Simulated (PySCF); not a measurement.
Al(Cl)2(Me)(OMe2) (C₃H₉AlCl₂O), SMILES COC.[CH3][Al]([Cl])[Cl] (of its parts, which are bonded in the computed structure), neutral, multiplicity 1.

Geometry optimised at PBE-D3(BJ)/def2-SVP.

These are PBE-D3(BJ)/def2-SVP (PySCF) values and carry that method's errors.

Frequencies are harmonic and unscaled.

Task: Estimate the vibrational spectrum. (The exact figures need the calculation; the answer reports its results.)

Result: 
```tsv
mode	ν (cm⁻¹)	IR (km/mol)	moving atoms (share of kinetic energy)
1	37	0.0	C 61 %, H 29 %, Cl 9 %
2	71	1.8	C 44 %, H 39 %
3	106	0.0	H 96 %
4	118	0.7	Cl 45 %, C 33 %, H 17 %
5	133	1.7	Cl 56 %, O 14 %, H 14 %, C 10 %
6	157	1.5	Cl 35 %, C 31 %, H 23 %, Al 10 %
7	174	13.4	Cl 28 %, H 24 %, C 23 %, Al 12 %, O 12 %
8	186	6.5	Cl 28 %, H 27 %, C 18 %, Al 14 %, O 12 %
9	205	0.0	H 98 %
10	236	0.2	C 43 %, H 23 %, O 21 %, Cl 12 %
11	258	3.4	H 59 %, O 23 %
12	306	25.3	Al 38 %, C 28 %, H 17 %, O 15 %
13	402	22.1	Cl 54 %, C 19 %, Al 18 %
14	467	48.8	H 30 %, O 29 %, C 27 %, Al 13 %
15	526	72.4	Al 53 %, Cl 32 %, H 12 %
16	645	77.3	H 61 %, C 25 %, Al 13 %
17	662	90.0	Al 40 %, C 32 %, H 26 %
18	677	105.9	H 64 %, C 19 %, Al 16 %
19	904	97.2	C 54 %, O 27 %, H 19 %
20	1068	72.2	C 39 %, H 35 %, O 27 %
21	1118	4.1	H 80 %, C 18 %
22	1136	47.3	H 50 %, O 25 %, C 25 %
23	1155	4.1	H 73 %, C 17 %, O 9 %
24	1172	27.1	H 78 %, C 21 %
25	1233	1.9	H 58 %, C 24 %, O 17 %
26	1376	1.0	H 95 %
27	1382	1.0	H 95 %
28	1388	6.0	H 91 %
29	1406	2.5	H 90 %, C 10 %
30	1411	16.5	H 96 %
31	1414	0.9	H 97 %
32	1424	19.3	H 96 %
33	1440	7.1	H 92 %
34	2959	16.4	H 98 %
35	2963	30.3	H 97 %
36	2964	24.4	H 97 %
37	3055	31.6	H 90 %, C 10 %
38	3058	10.5	H 91 %, C 9 %
39	3061	0.2	H 90 %, C 10 %
40	3063	5.7	H 91 %, C 9 %
41	3107	4.3	H 90 %, C 10 %
42	3108	0.0	H 90 %, C 10 %
```
